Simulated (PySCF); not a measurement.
# Computed data sheet: `ClC1=C[CH+]CCC1`

Species: C6H8Cl (charge +1).
Numbering: `[Cl:1][C:2]1=[CH:3][CH+:4][CH2:5][CH2:6][CH2:7]1` (hydrogens: H8 on C3; H9 on C4; H10, H11 on C5; H12, H13 on C6; H14, H15 on C7)

Structure used (GFN2-xTB), in Å, numbered top down from 1:
```
atom  x, y, z in Å
Cl1    1.3079    2.7275   -0.8793
C2     0.6992    1.2539   -0.4022
C3     1.5367    0.3137    0.2111
C4     1.0720   -0.9383    0.5105
C5    -0.3306   -1.3238    0.3635
C6    -1.2585   -0.1150    0.2733
C7    -0.7041    0.9150   -0.7128
H8     2.5724    0.5663    0.3848
H9     1.7721   -1.6916    0.8487
H10   -0.3957   -1.9414   -0.5465
H11   -0.6287   -1.9931    1.1751
H12   -2.2563   -0.4214   -0.0367
H13   -1.3413    0.3432    1.2603
H14   -1.3283    1.8097   -0.7389
H15   -0.7212    0.5034   -1.7329
```

Among its groups: C=C double bond and C–Cl bond.

**GFN2-xTB geometry**

- Point group of the GFN2-xTB geometry: C1
- Rotational constants A, B, C of the GFN2-xTB geometry: 4.919, 1.508, 1.198 GHz

**PBE0/def2-SVPD ground state and vertical TDDFT (core frozen in the response) (PySCF)**

* HOMO energy: -13.52 eV
* LUMO energy: -8.65 eV
* HOMO–LUMO gap: 4.87 eV
* Lowest singlet excitation: 3.98 eV (312 nm, f = 0.000)
* Strongest line among the 8 lowest singlet transitions: S5 at 5.32 eV (233 nm, f = 0.189)
* Lowest triplet excitation (Tamm–Dancoff): 2.61 eV
* Static isotropic polarisability: 80.1 au
* Electronic spatial extent ⟨r²⟩ about the centre of nuclear charge: 939 bohr²

Monoisotopic mass of the ion (most abundant isotopes, electron mass counted): 115.0309 u.

With B = h/(8π²I), that is 505.379 GHz u Å² over I, the principal moments of inertia are 102.7, 335.1 and 421.7 u Å² (most abundant isotopes). The vertical singlet–triplet gap S1 − T1 is 1.37 eV (TDDFT singlet less Tamm–Dancoff triplet; S1: HOMO−1→LUMO, weight 0.97; T1: HOMO→LUMO, weight 0.96). The 8 singlets span 3.98 to 7.12 eV, and their oscillator strengths add up to 0.45. No computed singlet falls in the visible range (750 to 380 nm, 1.65 to 3.26 eV); S1 lies 0.72 eV above its blue end. S1 lies 0.89 eV below the HOMO–LUMO gap; its leading configuration is HOMO−1→LUMO, weight 0.97. The rotational constants make it an asymmetric top with κ = (2B − A − C)/(A − C) = -0.83, nearer the prolate limit (−1). The polarisability is 11.87 Å³ as a volume (1 au = 0.148185 Å³), or 1.33 au for each of the 60 electrons. The largest Löwdin shares of the HOMO are 0.28 on C3, 0.16 on C4, 0.15 on Cl1 and 0.10 on C2.

Isolated species at its GFN2-xTB geometry (one conformer only).

For the TDDFT job (PBE0/def2-SVPD), time: 49 s of wall time; peak memory 0.86 GiB. Hardware: an Arm Neoverse N1 with one thread, no GPU, shared host with 32 logical CPUs at a one-minute load of 21.
